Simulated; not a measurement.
Reaction (ligand exchange at the Si–O bond): `CO[SiH2][SeH]` + NH₃ → `N[SiH2][SeH]` + CH₃OH

Computed with an electronic-structure code on PBE0-D4/def2-TZVP structures; ΔE is electronic, products minus reactants. CCSD(T)/CBS is the MP2 limit (def2-TZVPP, def2-QZVPP) plus CCSD(T) − MP2 in def2-TZVPP, frozen cores. This one scheme is used for every species. Functionals use def2-TZVPP. B3LYP here is the variant with VWN-RPA as its local correlation; programs differ in this. HSE06 is defined as in plane-wave codes. For Se outer-core shells are correlated without core-valence functions, which leaves a few kJ/mol of doubt a bond. Scalar relativity is left out up to krypton. Each species was taken in one conformer, which may not be the lowest.

```
             level  ΔE (kJ/mol)  difference from CCSD(T)/CBS
       LDA (SPW92)         32.4                         -6.9
            PBE-D4         33.6                         -5.7
         r2SCAN-D4         38.2                         -1.1
            B97M-V         42.8                          3.5
           PBE0-D4         34.1                         -5.2
          B3LYP-D4         39.3                          0.0
        r2SCANh-D4         37.9                         -1.4
        r2SCAN0-D4         37.5                         -1.8
          HSE06-D4         33.9                         -5.4
          BHLYP-D4         40.9                          1.6
      CAM-B3LYP-D4         39.9                          0.6
           ωB97X-V         38.4                         -0.9
           ωB97M-V         38.1                         -1.2
            B2PLYP         39.1                         -0.2
          PBE-QIDH         36.5                         -2.8
               PBE         32.0                         -7.3
            revPBE         31.2                         -8.1
            r2SCAN         37.6                         -1.7
              PBE0         32.6                         -6.7
             B3LYP         36.8                         -2.5
           r2SCANh         37.3                         -2.0
           r2SCAN0         36.8                         -2.5
             HSE06         32.5                         -6.8
             BHLYP         38.7                         -0.6
         CAM-B3LYP         38.3                         -1.0
           LC-ωPBE         33.8                         -5.5
RPA@PBE/def2-TZVPP         41.2                          1.9
       HF/def2-SVP         32.8                         -6.5
      MP2/def2-SVP         35.0                         -4.3
     CCSD/def2-SVP         34.6                         -4.7
  CCSD(T)/def2-SVP         35.1                         -4.2
     HF/def2-TZVPP         40.6                          1.3
    MP2/def2-TZVPP         40.6                          1.3
   CCSD/def2-TZVPP         40.0                          0.7
CCSD(T)/def2-TZVPP         40.2                          0.9
     HF/def2-QZVPP         41.2                          1.9
SCS-MP2/def2-QZVPP         40.5                          1.2
      HF/CBS(def2)         41.3                          2.0
     MP2/CBS(def2)         39.7                          0.4
    CCSD/CBS(def2)         39.1                         -0.2
       CCSD(T)/CBS         39.3                            0
```

Largest T1 diagnostic among the species: 0.010.

Leaving LDA and LC-ωPBE aside and taking each functional with its dispersion term where it has one, the values spread over 9.2 kJ/mol, from PBE-D4 to B97M-V. At CCSD(T), def2-SVP lies −4.2 kJ/mol from the extrapolated value and def2-TZVPP +0.9 kJ/mol.

CCSD(T)/CBS has its own doubt, a few kJ/mol and more with outer-core shells, so smaller differences from it don't rank the levels.

Wall-clock times of runs on species here (4 to 10 atoms): LC-wPBE/def2-TZVPP single point (2 runs), 0.75 to 3 s each on 2 threads; BHLYP-D4/def2-TZVPP single point (4 runs), 0.97 to 3.8 s each on 2 to 4 threads; r2SCAN0-D4/def2-TZVPP single point (4 runs), 0.86 to 6 s each on 2 to 4 threads; wB97X-V/def2-TZVPP single point (4 runs), 1.9 to 9.5 s each on 2 to 4 threads; MP2/def2-QZVPP single point (2 runs), 20 to 23 s each on 2 to 4 threads; PBE0-D4/def2-TZVP vibrational analysis (4 runs), 7.5 s to 2.2 min each on 2 to 4 threads. They ran on AMD EPYC 7R13 or Arm Neoverse V1 (where recorded). Some hosts were shared, so the times are rough. The program was a development build.
